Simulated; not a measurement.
Lr V, configuration [Xe] 4f14 5d10 5f13 6s1.75 6p6 7s0.25 (fractional occupations, a model configuration). Calculated with a radial shooting solver on a logarithmic mesh with Libxc functionals: Dirac Kohn-Sham, BLYP, spin-unpolarised, spherical densities, point nucleus; open shells are shared between the two j in proportion to 2j + 1.

Spin-orbit splittings of the eigenvalues, e(l+1/2) - e(l-1/2), with zeta = 2 splitting/(2l+1) and mean radii in bohr:

| shell | occ. | splitting (eV) | zeta (eV) | <r> j=l-1/2 | <r> j=l+1/2 |
|---|---|---|---|---|---|
| 2p | 6 | 6848 | 4565 | 0.03730 | 0.04918 |
| 3p | 6 | 1624 | 1083 | 0.1149 | 0.1361 |
| 3d | 10 | 303.5 | 121.4 | 0.1165 | 0.1225 |
| 4p | 6 | 446.8 | 297.9 | 0.2619 | 0.3018 |
| 4d | 10 | 77.59 | 31.04 | 0.2947 | 0.3059 |
| 4f | 14 | 21.93 | 6.266 | 0.2873 | 0.2926 |
| 5p | 6 | 119.0 | 79.32 | 0.5494 | 0.6323 |
| 5d | 10 | 17.41 | 6.966 | 0.6852 | 0.7127 |
| 5f | 13 | 2.812 | 0.8035 | 0.9380 | 0.9643 |
| 6p | 6 | 20.23 | 13.49 | 1.267 | 1.506 |

Cost: the calculation behind this took 0.18 s of wall time on one thread (processor not recorded).
